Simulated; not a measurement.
Reactions of `FC[SiH2][AlH][Cl]`.

Gas-phase electronic energies from the program, PBE0-D4/def2-TZVP geometries. CCSD(T)/CBS is the MP2 limit (def2-TZVPP, def2-QZVPP) plus CCSD(T) − MP2 in def2-TZVPP, frozen cores. This one scheme is used for every species. DFT in def2-TZVPP. B3LYP here is the variant with VWN-RPA as its local correlation; programs differ in this. For Br outer-core shells are correlated without core-valence functions, which leaves a few kJ/mol of doubt a bond. Scalar relativity is left out up to krypton. One conformer a species, not always the lowest. Close contacts that the SMILES don't draw, and that count in the energies: Al···F 2.02 Å in `FC[SiH2][AlH][Cl]`; Al···F 2.01 Å in `FC[SiH2][NH][AlH2]`.

```csv
reaction,B3LYP-D4 (kJ/mol)
`FC[SiH2][AlH][Cl]` + CH₃OH → `C[O][AlH][Cl]` + `FC[SiH3]`,-119
`FC[SiH2][AlH][Cl]` + NH₃ → `NCF` + `[SiH3][AlH][Cl]`,24
`FC[SiH2][AlH][Cl]` + `CNC` → `C[N](C)[AlH][Cl]` + `FC[SiH3]`,-73
`FC[SiH2][AlH][Cl]` + `BS` → `FC[SiH2]BS` + `[AlH2][Cl]`,40
`FC[SiH2][AlH][Cl]` + `N[SiH3]` → `[SiH3][NH][AlH][Cl]` + `FC[SiH3]`,-82
`FC[SiH2][AlH][Cl]` + `[NH2][AlH2]` → `FC[SiH2][NH][AlH2]` + `[AlH2][Cl]`,-48
`FC[SiH2][AlH][Cl]` + HBr → `FC[SiH2]Br` + `[AlH2][Cl]`,-66
`FC[SiH2][AlH][Cl]` + H₂O → `[OH][AlH][Cl]` + `FC[SiH3]`,-119
`FC[SiH2][AlH][Cl]` + NH₃ → `[NH2][AlH][Cl]` + `FC[SiH3]`,-73
`FC[SiH2][AlH][Cl]` + `BNC` → `BN(C)CF` + `[SiH3][AlH][Cl]`,29
```

Task: Give the CCSD(T)/CBS values in the same order. (Best estimate.)

Result: the program gave: -111, 33, -68, 45, -78, -51, -66, -110, -68, 31 kJ/mol.

Largest T1 diagnostic: 0.015, for `BS`.

Wall-clock times of runs on species here (2 to 12 atoms): PBE0-D4/def2-TZVPP single point (23 runs), 0.2 to 5.5 s each; PBE0-D4/def2-TZVP relaxation (23 runs), 0.8 to 74 s each; CCSD(T)/def2-TZVPP single point (23 runs), 0.3 s to 3.4 min each; PBE0-D4/def2-TZVP vibrational analysis (19 runs), 0.8 s to 3.2 min each. They ran on 2 to 4 threads of various AMD EPYC and Arm Neoverse processors (where recorded). Some hosts were shared, and the program was a development build.
